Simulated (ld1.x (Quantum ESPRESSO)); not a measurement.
**Varying the TM potential for Po (Z = 84)**

Base potential:

Po (Z = 84), norm-conserving Troullier–Martins (Kleinman–Bylander form), made with ld1.x (Quantum ESPRESSO) 7.5 (PBE, scalar-relativistic). Core [Xe] 4f14 5d10, reference 6s2 6p4. Waves: 6s (bound): rc 1.95 bohr; 6p (bound): rc 2.00 bohr; 6d channel at 0.4 Ry: rc 2.05 bohr. Local part: all-electron potential smoothed inside 1.85 bohr (lloc = -1). Core correction: none.

Cutoffs, loose and tight: the cutoffs (Ry, on a coarse ladder) from which the occupation-weighted sum of valence levels, in a spherical-Bessel basis at the reference potential, stays within 10 and 1 mRy of its value at 400 Ry. They do not see the model core or the augmentation charge, which bear on the density cutoff. Test errors are all-electron minus pseudo excitation energies from the reference, over the configurations 6s2 6p3; 6s2 6p2; 6s2 6p1; 6s1 6p4; 6s1 6p5; 6s2 6p4.3; 6s2 6p0. A dash means not determined; rows that change the core or the reference have their own tests. The largest error is taken over the tests solved by every variant that gives reliable tests at all: 6s1 6p4; 6s1 6p5; 6s2 6p2; 6s2 6p3; 6s2 6p4.3.

A true bound ghost makes a file unfit for plane-wave use even where its test errors are small: the radial tests pick states by their node count and pass the ghost by. Where a test does run into it, the solver fails or the error is huge.

| change | outcome | cutoff, loose | cutoff, tight | bound ghosts | largest test error (meV) |
| --- | --- | --- | --- | --- | --- |
| base | generated | 30 Ry | 50 Ry | d, s | +22 |
| wave 6p (bound): rc 2.00 bohr becomes 6p (bound): rc 1.48 bohr | generated | 140 Ry | 260 Ry | p, d, s | +129 |
| wave 6p (bound): rc 2.00 bohr becomes 6p (bound): rc 1.72 bohr | generated | 40 Ry | 100 Ry | d, s | +94 |
| wave 6p (bound): rc 2.00 bohr becomes 6p (bound): rc 2.16 bohr | generated | 30 Ry | 45 Ry | d, s | +14 |
| wave 6p (bound): rc 2.00 bohr becomes 6p (bound): rc 2.34 bohr | generated | 30 Ry | 45 Ry | d, s | +13 |
| wave 6p (bound): rc 2.00 bohr becomes 6p (bound): rc 2.60 bohr | generated | 30 Ry | 45 Ry | d, s | +19 |
| wave 6p (bound): rc 2.00 bohr becomes 6p (bound): rc 2.84 bohr | generated | 30 Ry | 40 Ry | d, s | +34 |

Task: What comes out with this change to the base: wave 6p (bound): rc 2.00 bohr becomes 6p (bound): rc 1.90 bohr?

Result: outcome: generated; cutoff, loose: 30 Ry; cutoff, tight: 55 Ry; bound ghosts: d, s; largest test error (meV): +41.

Task: What comes out with this change to the base: wave 6p (bound): rc 2.00 bohr becomes 6p (bound): rc 3.00 bohr?

Result: outcome: generated; cutoff, loose: 30 Ry; cutoff, tight: 40 Ry; bound ghosts: d, s; largest test error (meV): +44.

Task: What comes out with this change to the base: wave 6p (bound): rc 2.00 bohr becomes 6p (bound): rc 1.32 bohr?

Result: outcome: generated; cutoff, loose: over 300 Ry; cutoff, tight: over 300 Ry; bound ghosts: d, p, s; largest test error (meV): +72.

Reading the sweep of the p radius (base included, trends over the rows without a ghost): Bound ghosts are found at 1.32, 1.48, 1.72, 1.9, 2, 2.16, 2.34, 2.6, 2.84, 3 bohr. Every judged row has one, so this setting neither creates nor removes them.

Timing: 10 timed runs behind this needed 1.8 to 4.2 s of wall time each (median 2.2 s), on one thread (processor not recorded).
